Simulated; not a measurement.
Species: Lr4+. Configuration: [Rn] 5f12.5 6d0.5 (fractional occupations, a model configuration). Method: non-relativistic Kohn-Sham, PBE, spin-polarised, spherical densities, point nucleus; open shells are filled with parallel spins first (spin-orbit coupling, left out, can overturn this in heavy ions); relativity is left out, which matters for an element this heavy; computed with a radial shooting solver on a logarithmic mesh with Libxc functionals.

Unscreened Slater integrals over Kohn-Sham orbitals (cm^-1). They are taken over the spin-up orbitals.

\begin{tabular}{lr}
integral & value \\ \hline
F0(6d,6d) & 100530 \\
F2(6d,6d) & 54734 \\
F4(6d,6d) & 37009 \\
F0(6d,6p) & 111730 \\
F2(6d,6p) & 57934 \\
G1(6d,6p) & 69172 \\
G3(6d,6p) & 43631 \\
F0(6d,5f) & 124030 \\
F2(6d,5f) & 37843 \\
F4(6d,5f) & 19095 \\
G1(6d,5f) & 14541 \\
G3(6d,5f) & 12627 \\
G5(6d,5f) & 10037 \\
F0(6d,6s) & 114980 \\
G2(6d,6s) & 48484 \\
F0(6p,6p) & 129500 \\
F2(6p,6p) & 71549 \\
F0(6p,5f) & 153060 \\
F2(6p,5f) & 58992 \\
G2(6p,5f) & 27702 \\
G4(6p,5f) & 22065 \\
F0(6p,6s) & 135290 \\
G1(6p,6s) & 94097 \\
F0(5f,5f) & 224120 \\
F2(5f,5f) & 113370 \\
F4(5f,5f) & 74970 \\
F6(5f,5f) & 55436 \\
F0(5f,6s) & 164670 \\
G3(5f,6s) & 31108 \\
F0(6s,6s) & 142220 \\
\end{tabular}

Derived for the open shells (J is the average intra-shell exchange parameter used in DFT+U). 5f: F4/F2 = 0.661, F6/F2 = 0.489, J = (286 F2 + 195 F4 + 250 F6)/6435 = 9464 cm^-1. 6d: Racah B = F2/49 - 5 F4/441 = 697.4 cm^-1, C = 35 F4/441 = 2937 cm^-1, C/B = 4.21, F4/F2 = 0.676, J = (F2 + F4)/14 = 6553 cm^-1.

The calculation behind this took 0.35 s (wall time) on one thread (processor not recorded).
